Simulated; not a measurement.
Al(NHMe2)Me3 (C5H16AlN). Total charge 0; triplet. Geometry PBE0-D4/def2-SVP, that of the neutral singlet; atoms count from 1.

```xyz
23

Al    0.661   -0.522    0.387
N    -1.071    0.303   -0.453
C    -0.888    0.684   -1.855
C    -1.613    1.395    0.358
H    -1.725   -0.481   -0.415
H    -0.539   -0.184   -2.429
H    -0.119    1.467   -1.917
H    -1.822    1.068   -2.300
H    -2.560    1.781   -0.055
H    -1.779    1.042    1.384
H    -0.882    2.214    0.392
C     1.910    1.022    0.380
H     2.894    0.699    0.767
H     1.592    1.859    1.026
H     2.106    1.437   -0.625
C     1.031   -1.988   -0.903
H     0.155   -2.632   -1.104
H     1.805   -2.660   -0.490
H     1.416   -1.646   -1.880
C    -0.046   -1.108    2.151
H    -0.967   -1.715    2.078
H    -0.254   -0.282    2.854
H     0.696   -1.754    2.653
```

At PBE0-D4/def2-TZVP a singlet of charge 0 lies 6.22 eV below the triplet at the same geometry.

Estimate the Mulliken populations from the PBE0/def2-TZVP orbitals of the program.


```
atom  charge (e)  spin (α − β)
 Al1       -0.34          0.94
  N2       -0.02         -0.09
  C3       -0.22         -0.11
  C4       -0.20         -0.12
  H5       -0.07          0.36
  H6        0.07          0.10
  H7        0.12          0.03
  H8        0.11          0.04
  H9        0.11          0.04
 H10        0.06          0.11
 H11        0.12          0.03
 C12       -0.54         -0.06
 H13        0.11          0.04
 H14        0.10          0.04
 H15        0.10          0.04
 C16        0.01         -0.10
 H17        0.02          0.18
 H18        0.10          0.08
 H19        0.09          0.10
 C20        0.15         -0.12
 H21       -0.02          0.23
 H22        0.07          0.13
 H23        0.08          0.11
```
Mulliken values and Mayer orders depend strongly on the basis.

Where does the spin sit?

Summed by element: Al 0.94, N -0.09, C -0.51, H 1.66, of 2 unpaired in all. Largest on single atoms: Al1 0.94, H5 0.36, H21 0.23.

And the Mayer bond orders between bonded heavy atoms (over 0.3)?

Al1–N2 0.41 (2.09 Å); Al1–C12 0.86 (1.99 Å); N2–C3 0.99 (1.46 Å); N2–C4 1.00 (1.46 Å). Values over 0.3 also appear between atoms too far apart for a bond (C16–C20 0.69 at 3.36 Å); they arise where an orbital or an unpaired electron spreads over both atoms.
